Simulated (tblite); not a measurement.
Compound: C5H10N2Si.
Bonds: N1–C2, C2–C3, C3–C4 (aromatic), C4–C5 (aromatic), C5–N6 (aromatic), N6–Si7, N6–C8 (aromatic), C3–C8 (aromatic). Hydrogens: H9, H10 on N1; H11, H12 on C2; H13 on C4; H14 on C5; H15, H16, H17 on Si7; H18 on C8.

Computed geometry: GFN2-xTB, gas phase.

(1) What internal coordinates does the optimisation give?

Answers

(1) 
| bond | length (pm) | order |
| --- | --- | --- |
| N1–C2 | 146.2 | single |
| C2–C3 | 149.9 | single |
| C3–C4 | 142.2 | aromatic |
| C4–C5 | 136.0 | aromatic |
| C5–N6 | 137.0 | aromatic |
| N6–Si7 | 174.7 | single |
| N6–C8 | 137.1 | aromatic |
| C3–C8 | 136.4 | aromatic |
| N1–H9, N1–H10 | 101.6 | single |
| C2–H11, C2–H12 | 109.4 | single |
| C4–H13 | 107.3 | single |
| C5–H14 | 107.2 | single |
| Si7–H15, Si7–H16, Si7–H17 | 146.2 | single |
| C8–H18 | 107.3 | single |

Bonds in one row agree within 1 pm and their mean is given. Orders are formal, as drawn. A selection of angles:
| angle | degrees |
| --- | --- |
| N1–C2–C3 | 113.7 |
| C2–C3–C4 | 126.2 |
| C2–C3–C8 | 127.4 |
| C4–C3–C8 | 106.3 |
| C3–C4–C5 | 107.1 |
| C4–C5–N6 | 109.6 |
| C5–N6–Si7 | 125.5 |
| C5–N6–C8 | 107.0 |
| Si7–N6–C8 | 127.4 |
| C3–C8–N6 | 109.9 |
| H9–N1–C2 | 109.5 |
| H10–N1–C2 | 109.4 |

Torsions: N1–C2–C3–C4 -84° (synclinal). The mirror-image conformer, all signs reversed, is as good.

The 4 C–C bonds span 1.360 Å (C4–C5, aromatic) to 1.499 Å (C2–C3, drawn single), a spread of 0.139 Å. The 3 C–N bonds span 1.370 Å (C5–N6, aromatic) to 1.462 Å (N1–C2, drawn single), a spread of 0.092 Å. N6 (pyrrole-type nitrogen) is planar (angles 127.4°, 125.5° and 107.0°, sum 359.9°, 0.02 Å off the plane of its three neighbours). The 5-membered ring C3–C4–C5–N6–C8 has internal angles of 106.3° to 109.9°; it is planar, 0.00 Å rms from its mean plane, widest ring torsion 0°. N1 (primary amine nitrogen) is pyramidal (angles 109.5°, 109.4° and 107.1°, sum 326.1°, 0.39 Å off the plane of its three neighbours). Si7 (SiH3 silicon) is distorted tetrahedral (angles from 105.4° to 112.3°).

Point group: C1 (no symmetry element, even within 0.4 Å). GFN2-xTB frequencies show an imaginary mode (31i cm⁻¹), so the point is no minimum at that level. Torsions: H–N1–C2–C3 -59° and 58°, N1–C2–C3–C4 -84°.

Wall time of the runs with 18 atoms in the input: GFN2-xTB geometry optimisation, 0.24 s; GFN2-xTB harmonic vibrations run, 0.53 s. They ran on one thread of Arm Neoverse V2. Each time covers all that its run computed. The hosts were shared with other jobs, which can slow a run.
